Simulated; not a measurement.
Program: an electronic-structure code. Geometries: PBE0-D4/def2-TZVP. ΔE: electronic, gas phase. CCSD(T)/CBS is the MP2 limit (def2-TZVPP, def2-QZVPP) plus CCSD(T) − MP2 in def2-TZVPP, frozen cores. This one scheme is used for every species. Each species was taken in one conformer, which may not be the lowest.

`BOC(=C)[SiH3]` + `[F][AlH][O][SiH3]` → `BO[SiH3]` + `C=C([SiH3])[O][AlH][F]`  (redistribution)

`BOC(=C)[SiH3]`:

```xyz
12

B     0.296    1.905    0.784
O     0.429    0.630    1.195
C     0.138   -0.462    0.401
C     0.318   -1.666    0.934
Si   -0.489   -0.259   -1.365
H     0.581    2.757    1.570
H    -0.093    2.148   -0.326
H     0.680   -1.780    1.950
H     0.107   -2.557    0.358
H     0.497    0.450   -2.221
H    -1.780    0.474   -1.408
H    -0.684   -1.640   -1.872
```

`[F][AlH][O][SiH3]`:

```xyz
8

F     0.802   -2.708    0.639
Al    0.099   -1.350    1.243
O    -0.078   -0.019    0.250
Si   -0.102    1.093   -0.940
H    -0.386   -1.340    2.728
H    -1.464    1.163   -1.529
H     0.257    2.424   -0.384
H     0.870    0.737   -2.006
```

`BO[SiH3]`:

```xyz
8

B    -1.244   -0.018    0.947
O     0.064   -0.225    0.702
Si    0.992   -0.016   -0.655
H    -1.961    0.399    0.074
H    -1.657   -0.260    2.045
H     0.158    0.496   -1.772
H     1.582   -1.328   -1.012
H     2.067    0.951   -0.329
```

`C=C([SiH3])[O][AlH][F]`:

```xyz
12

C    -1.137   -1.157    1.226
C    -0.396   -0.398    0.421
Si    1.283    0.260    0.946
O    -0.843   -0.074   -0.818
Al   -0.472    0.750   -2.234
F    -1.611    0.706   -3.414
H    -2.107   -1.532    0.914
H    -0.780   -1.414    2.215
H     1.278    1.747    0.879
H     2.327   -0.225    0.002
H     1.591   -0.191    2.325
H     0.865    1.528   -2.463
```

```json
{"species": "`BOC(=C)[SiH3]`", "CCSD(T)/CBS(def2) energy (Eh)": "-469.35478"}
{"species": "`[F][AlH][O][SiH3]`", "CCSD(T)/CBS(def2) energy (Eh)": "-708.63843"}
{"species": "`BO[SiH3]`", "CCSD(T)/CBS(def2) energy (Eh)": "-392.11480"}
{"species": "`C=C([SiH3])[O][AlH][F]`", "CCSD(T)/CBS(def2) energy (Eh)": "-785.86597"}
```

(1) Work out ΔE.

Largest T1 diagnostic among the species: 0.014.

Results:

(1) ΔE = (-392.11480) + (-785.86597) − (-469.35478) − (-708.63843) = 0.01244 Eh = +32.7 kJ/mol.

In def2-TZVPP, CCSD(T) changes the Hartree–Fock value by +4.4 kJ/mol (the triples alone add +0.4 kJ/mol) and MP2 changes it by +4.0 kJ/mol.

Wall-clock times of runs on species here (8 to 12 atoms): PBE0-D4/def2-TZVPP single point (4 runs), 1 to 4.4 s each on 2 to 4 threads; CCSD(T)/def2-QZVPP single point, 15 s on one NVIDIA H100 GPU, with 2 threads; MP2/def2-QZVPP single point (3 runs), 4.2 to 33 s each on 4 threads; PBE0-D4/def2-TZVP relaxation (4 runs), 10 to 37 s each on 2 to 4 threads; PBE0-D4/def2-TZVP vibrational analysis (2 runs), 25 to 98 s each on 2 to 4 threads; CCSD(T)/def2-TZVPP single point (4 runs), 2.3 s to 5.6 min each on 2 to 4 threads, plus one NVIDIA H100 GPU for one of the runs. They ran on various AMD EPYC and Arm Neoverse processors. The hosts and some GPUs were shared with other jobs. The program was a development build.
